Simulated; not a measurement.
Cn, 112 electrons, occupied as [Rn] 5f14 6d10 7s1 7d1 (a chosen configuration; the ground configuration is not known).

All-electron calculation, Dirac Kohn-Sham, PBE, spin-unpolarised, spherical densities, finite nucleus; open shells are shared between the two j in proportion to 2j + 1; Fermi nuclear charge, rms radius 6.07 fm (estimated from 0.836 A^(1/3) + 0.57 fm). Program: a radial shooting solver on a logarithmic mesh with Libxc functionals.

Energy parts (eV):
total: -1288610.50
kinetic: 1838818.27
electron-nucleus: -3567647.48
Hartree: 459349.34
exchange-correlation: -19130.63

Orbitals (lengths in bohr, moments of r in powers of bohr; r(90%) holds 90 % of the orbital's charge):
| orbital | occ. | eigenvalue (eV) | <r> | r(90%) |
|---|---|---|---|---|
| 1s1/2 | 2 | -191341.2 | 0.009826 | 0.0187 |
| 2s1/2 | 2 | -38868.91 | 0.04028 | 0.0652 |
| 2p1/2 | 2 | -37908.53 | 0.03121 | 0.0548 |
| 2p3/2 | 4 | -27067.91 | 0.04461 | 0.0728 |
| 3s1/2 | 2 | -10407.90 | 0.1068 | 0.159 |
| 3p1/2 | 2 | -9927.487 | 0.09862 | 0.151 |
| 3p3/2 | 4 | -7308.238 | 0.1225 | 0.184 |
| 3d3/2 | 4 | -6544.235 | 0.1044 | 0.163 |
| 3d5/2 | 6 | -6096.571 | 0.1109 | 0.171 |
| 4s1/2 | 2 | -2969.024 | 0.2292 | 0.329 |
| 4p1/2 | 2 | -2731.968 | 0.2246 | 0.326 |
| 4p3/2 | 4 | -1986.443 | 0.2681 | 0.387 |
| 4d3/2 | 4 | -1615.201 | 0.2595 | 0.383 |
| 4d5/2 | 6 | -1494.755 | 0.2710 | 0.399 |
| 4f5/2 | 6 | -1007.568 | 0.2503 | 0.381 |
| 4f7/2 | 8 | -972.1608 | 0.2557 | 0.388 |
| 5s1/2 | 2 | -768.8014 | 0.4539 | 0.639 |
| 5p1/2 | 2 | -662.5789 | 0.4610 | 0.654 |
| 5p3/2 | 4 | -449.6311 | 0.5466 | 0.774 |
| 5d3/2 | 4 | -294.2789 | 0.5783 | 0.833 |
| 5d5/2 | 6 | -264.1270 | 0.6040 | 0.870 |
| 5f5/2 | 6 | -81.3541 | 0.7031 | 1.06 |
| 5f7/2 | 8 | -75.0401 | 0.7202 | 1.09 |
| 6s1/2 | 2 | -140.6648 | 0.9310 | 1.31 |
| 6p1/2 | 2 | -102.5414 | 0.9942 | 1.41 |
| 6p3/2 | 4 | -58.7777 | 1.231 | 1.76 |
| 6d3/2 | 4 | -16.2681 | 1.633 | 2.46 |
| 6d5/2 | 6 | -12.9807 | 1.767 | 2.68 |
| 7s1/2 | 1 | -14.7139 | 2.354 | 3.42 |
| 7d3/2 | 0.4 | -0.7348 | 10.17 | 15.1 |
| 7d5/2 | 0.6 | -0.7089 | 10.44 | 15.3 |

The highest occupied level is 7d5/2 at -0.709 eV. The density falls to 0.001 e/bohr^3 at r = 4.07 bohr. The electron density at the nucleus is 3.499e+07 e/bohr^3. Summed over all electrons, <r^2> = 189.3 bohr^2, which gives a Langevin (diamagnetic) susceptibility term of -150 x 10^-6 cm^3/mol.

Run on one thread of a shared host, so times are rough (Intel(R) Xeon(R) Platinum 8259CL CPU @ 2.50GHz): 0.55 s of CPU time, 0.55 s wall, 16 iterations on 2440 mesh points.
